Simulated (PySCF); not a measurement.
Isomers of [C7H10F3]+ (charge +1), from PBE0-D3(BJ)/def2-SVP geometry optimisation, gas phase (PySCF). One conformer each, no zero-point energy, no frequencies.

Question: Which isomer lies lower at this level?
A. `[CH2:1]=[C:2]([CH2:3][C:4]([F:5])([F:6])[F:7])[C+:8]([CH3:9])[CH3:10]` (charge +1) with C1–C2–C3–C4 -85°: A = 2239, B = 887.6, C = 757.1 MHz, dipole 8.98 D
B. `[CH3:1][C+:2]1[CH2:3][CH2:4][C@@H:5]([C:6]([F:7])([F:8])[F:9])[CH2:10]1` (charge +1) with C1–C2–C3–C4 165°, C2–C3–C4–C5 28°, C3–C4–C5–C6 -155°, C4–C5–C10–C2 26°: A = 2719, B = 816.7, C = 724.1 MHz, dipole 11.03 D

Answer: B. That is `C[C+]1CC[C@@H](C(F)(F)F)C1`, 15.5 kcal/mol below the other.

```
                    SMILES                                                            mapped SMILES      E (Eh)  relative (kcal/mol)  relative (kJ/mol)  dipole about centre of mass (D)
C[C+]1CC[C@@H](C(F)(F)F)C1  [CH3:1][C+:2]1[CH2:3][CH2:4][C@@H:5]([C:6]([F:7])([F:8])[F:9])[CH2:10]1  -571.00596                  0.0                0.0                            11.03
    C=C(CC(F)(F)F)[C+](C)C    [CH2:1]=[C:2]([CH2:3][C:4]([F:5])([F:6])[F:7])[C+:8]([CH3:9])[CH3:10]  -570.98122                 15.5               64.9                             8.98
```

Cost: of two timed runs behind this (PBE0-D3(BJ)/def2-SVP geometry optimisation; inputs of 20 atoms), the shorter needed 4.8 min of wall time and the longer 5.7 min, on one thread of Arm Neoverse V1 (where recorded). Some hosts were shared with other jobs.
